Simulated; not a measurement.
The structure below was handed to an optimiser as a first guess. [GeH3O3]+, multiplicity 3.

```xyz
7

O     -1.2776    -1.0333    -0.6842
Ge    -0.0634    -0.1169    -0.0345
O     -0.2749     1.5184     0.1386
O      1.2547    -1.0807     0.3277
H     -2.1316    -0.6294    -0.9229
H      0.3443     2.1345     0.4838
H      2.1485    -0.7926     0.6916
```
Charge +1, spin multiplicity 3.

Q: Describe the outcome of relaxing it with r2SCAN/def2-TZVP, unrestricted as run.

A: After 17 energy evaluations the energy has fallen by 76.1 kcal/mol and the intended bonds are there, in a shape that is pyramidal, angles summing to 291°. The end point (Cs): minimum.

Final distances Ge2–O1 1.843 Å, Ge2–O3 1.741 Å, Ge2–O4 1.843 Å; angles at Ge2 77, 107, 107°.

At this level the state lies 64.1 kcal/mol above the end found at multiplicity 1. At the end point <S²> = 2.01. Bonds are judged by distance (1.2 times the sum of covalent radii, 1.32 for bridging hydrogen, 1.5 where pieces are held stiffly; atoms across a flat four-ring of two O, N, S or halogen bridges, and doubly bridged s-block atoms, are not joined).
